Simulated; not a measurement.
Values are calculated unless marked as measured or tabulated.
Species: Os IV. Configuration: [Kr] 4d10 4f14 5s1.5 5p6 5d5 5f0.5 (fractional occupations, a model configuration).

Code: a radial shooting solver on a logarithmic mesh with Libxc functionals. Model: scalar-relativistic Kohn-Sham, LDA (Slater exchange, Perdew-Wang correlation), spin-polarised, spherical densities, finite nucleus; open shells are filled with parallel spins first (spin-orbit coupling, left out, can overturn this in heavy ions); Fermi nuclear charge, rms radius 5.4126 fm.

Energy parts (eV):
total: -469040.72
kinetic: 519515.77
electron-nucleus: -1159867.35
Hartree: 180216.80
exchange-correlation: -8905.94

Orbitals (lengths in bohr, moments of r in powers of bohr):
[
 {"orbital": "1s up", "occ.": "1", "eigenvalue (eV)": "-73822.33", "<r>": "0.01775"},
 {"orbital": "1s down", "occ.": "1", "eigenvalue (eV)": "-73822.22", "<r>": "0.01775"},
 {"orbital": "2s up", "occ.": "1", "eigenvalue (eV)": "-12889.62", "<r>": "0.07495"},
 {"orbital": "2s down", "occ.": "1", "eigenvalue (eV)": "-12889.23", "<r>": "0.07495"},
 {"orbital": "2p up", "occ.": "3", "eigenvalue (eV)": "-11236.57", "<r>": "0.06729"},
 {"orbital": "2p down", "occ.": "3", "eigenvalue (eV)": "-11236.24", "<r>": "0.06729"},
 {"orbital": "3s up", "occ.": "1", "eigenvalue (eV)": "-3027.271", "<r>": "0.1941"},
 {"orbital": "3s down", "occ.": "1", "eigenvalue (eV)": "-3027.049", "<r>": "0.1941"},
 {"orbital": "3p up", "occ.": "3", "eigenvalue (eV)": "-2541.666", "<r>": "0.1947"},
 {"orbital": "3p down", "occ.": "3", "eigenvalue (eV)": "-2541.435", "<r>": "0.1946"},
 {"orbital": "3d up", "occ.": "5", "eigenvalue (eV)": "-1997.177", "<r>": "0.1763"},
 {"orbital": "3d down", "occ.": "5", "eigenvalue (eV)": "-1996.870", "<r>": "0.1763"},
 {"orbital": "4s up", "occ.": "1", "eigenvalue (eV)": "-667.1785", "<r>": "0.4322"},
 {"orbital": "4s down", "occ.": "1", "eigenvalue (eV)": "-666.7313", "<r>": "0.4321"},
 {"orbital": "4p up", "occ.": "3", "eigenvalue (eV)": "-507.7681", "<r>": "0.4597"},
 {"orbital": "4p down", "occ.": "3", "eigenvalue (eV)": "-507.3032", "<r>": "0.4596"},
 {"orbital": "4d up", "occ.": "5", "eigenvalue (eV)": "-309.5448", "<r>": "0.4893"},
 {"orbital": "4d down", "occ.": "5", "eigenvalue (eV)": "-308.9801", "<r>": "0.4888"},
 {"orbital": "5s up", "occ.": "1", "eigenvalue (eV)": "-128.6132", "<r>": "1.000"},
 {"orbital": "5s down", "occ.": "0.5", "eigenvalue (eV)": "-125.5625", "<r>": "0.9944"},
 {"orbital": "4f up", "occ.": "7", "eigenvalue (eV)": "-89.1126", "<r>": "0.5561"},
 {"orbital": "4f down", "occ.": "7", "eigenvalue (eV)": "-88.2372", "<r>": "0.5519"},
 {"orbital": "5p up", "occ.": "3", "eigenvalue (eV)": "-87.4249", "<r>": "1.151"},
 {"orbital": "5p down", "occ.": "3", "eigenvalue (eV)": "-83.8601", "<r>": "1.145"},
 {"orbital": "5d up", "occ.": "5", "eigenvalue (eV)": "-40.1925", "<r>": "1.557"},
 {"orbital": "5d down", "occ.": "0", "eigenvalue (eV)": "-36.3105", "<r>": "1.573"},
 {"orbital": "6s up", "occ.": "0", "eigenvalue (eV)": "-33.8124", "<r>": "2.372"},
 {"orbital": "6s down", "occ.": "0", "eigenvalue (eV)": "-30.9905", "<r>": "2.440"},
 {"orbital": "6p up", "occ.": "0", "eigenvalue (eV)": "-24.6724", "<r>": "2.861"},
 {"orbital": "6p down", "occ.": "0", "eigenvalue (eV)": "-22.5465", "<r>": "2.979"},
 {"orbital": "5f up", "occ.": "0.5", "eigenvalue (eV)": "-11.9536", "<r>": "3.772"},
 {"orbital": "5f down", "occ.": "0", "eigenvalue (eV)": "-10.5279", "<r>": "4.304"}
]

The highest occupied level is 5f up at -11.954 eV. The configuration is held as typed, so some empty levels lie below it. The density falls to 0.001 e/bohr^3 at r = 3.76 bohr. Summed over all electrons, <r^2> = 43.40 bohr^2, which gives a Langevin (diamagnetic) susceptibility term of -34.4 x 10^-6 cm^3/mol. The electron density at the nucleus is 1.781e+06 e/bohr^3 (large components only).

Time and hardware: the calculation behind this took 0.32 s of wall time on one thread (processor not recorded).
